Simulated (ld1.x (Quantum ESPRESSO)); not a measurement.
# Cr (Z = 24): RRKJ pseudisation with PBE, scalar-relativistic reference atom.

chromium (Cr), norm-conserving RRKJ (Kleinman–Bylander form), made with ld1.x (Quantum ESPRESSO) 7.5 (PBE, scalar-relativistic). Core [Ne], reference 3s2 3p6 3d4 4s2 4p0. Waves: 3s (bound): rc 1.45 bohr; 3p (bound): rc 1.15 bohr; 3d (bound): rc 1.55 bohr. Local part: all-electron potential smoothed inside 0.90 bohr (lloc = -2). Core correction: a·sin(br)/r model core, default radius (core density twice the valence density).

Occupied shells without a wave of their own: 4s. They enter only through the test configuration that unscreens the potential, and ld1.x also counts them in the model core charge.

All-electron outer shells of the reference configuration (PBE, scalar-relativistic, ld1.x):

```
shell  level (eV)  outermost node (bohr)  outermost maximum (bohr)
   2s     -671.61                   0.09                      0.24
   2p     -565.11                      –                      0.20
   3s      -77.96                   0.36                      0.78
   3p      -49.27                   0.33                      0.80
   3d       -5.99                      –                      0.82
   4s       -4.91                   1.11                      2.64
   4p       -1.41                   1.23                      3.52
```

Estimate the cutoffs (Ry, on a coarse ladder) from which the occupation-weighted sum of valence levels, in a spherical-Bessel basis at the reference potential, stays within 10 and 1 mRy of its value at 400 Ry.

90 Ry and 140 Ry.

What does a ghost test show?

No extra level below or beside the all-electron valence levels (s, p, d, f tested).

Tests: 3s2 3p6 3d5 4s1 4p0; 3s2 3p6 3d5 4s0 4p0; 3s2 3p6 3d4 4s0 4p0; 3s2 3p6 3d4 4s1 4p1; 3s2 3p6 3d6 4s0 4p0; 3s1 3p6 3d5 4s1 4p0; 3s2 3p5 3d5 4s1 4p0. Which has the largest error in its energy relative to the reference configuration, and how large is it?

3s2 3p6 3d4 4s0 4p0, with -1736 meV (all-electron minus pseudo) on +23.05 eV.

ld1.x takes every shell without a wave as core, so the model core holds the 4s electrons as well and exchange and correlation see them twice. This cancels in the reference configuration, but the file is broken for other ones, and its errors say nothing about a proper core correction.

The run behind this took 1.6 s on one thread (processor not recorded).
